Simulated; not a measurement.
Reaction (atomization): `B1CBO1` → 2 B• + C• + 4 H• + O•

Calculated with an electronic-structure code (gas phase, PBE0-D4/def2-TZVP geometries, no zero-point term in ΔE). CCSD(T)/CBS adds triple-zeta CCSD(T) − MP2 to the extrapolated MP2 energy (def2 sets, frozen cores). This one scheme is used for every species, atoms too. Functionals use def2-TZVPP. HSE06 is defined as in plane-wave codes. No spin–orbit coupling; open shells (•) take unrestricted orbitals. Spin–orbit coupling would lower the free atoms: a little for B, C, O.

**Question.** What is ΔE at CCSD(T)/CBS? (Best estimate.)

**Answer.** Computed: +795.8 kcal/mol.

**Question.** What do these levels give: BHLYP-D4, B2PLYP, HSE06, BHLYP, CAM-B3LYP, CCSD/def2-SVP? (Estimate.)

**Answer.** The calculation gave: BHLYP-D4 780.6, B2PLYP 795.5, HSE06 805.5, BHLYP 777.5, CAM-B3LYP 804.1, CCSD/def2-SVP 759.8 kcal/mol.

Largest T1 diagnostic among the species: 0.014.

From r2SCAN to r2SCAN0 (25 % exact exchange), in def2-TZVPP and without D4, ΔE moves by −11.5 kcal/mol: exact exchange takes away binding that semilocal exchange gives to molecules. At CCSD(T), def2-SVP lies −28.1 kcal/mol from the extrapolated value and def2-TZVPP −17.6 kcal/mol: correlation converges slowly with the basis, and small sets miss more of it in the bonded molecule than in its fragments.

For atomizations the MP2-based limit and the directly extrapolated one differ by several kJ/mol either way, and by 10 to 25 for some Ge, Se and Sn compounds, so smaller differences from it don't rank the levels.

Wall-clock times of runs on species here (8 atoms): CCSD(T)/def2-SVP single point, 1.1 s; BHLYP-D4/def2-TZVPP single point, 2.1 s; PBE0-D4/def2-TZVPP single point, 2.2 s; CCSD(T)/def2-TZVPP single point, 15 s; PBE0-D4/def2-TZVP relaxation, 21 s; PBE0-D4/def2-TZVP vibrational analysis, 45 s. They ran on 2 threads of Arm Neoverse V1. The hosts were shared, so the times are rough. The program was a development build.
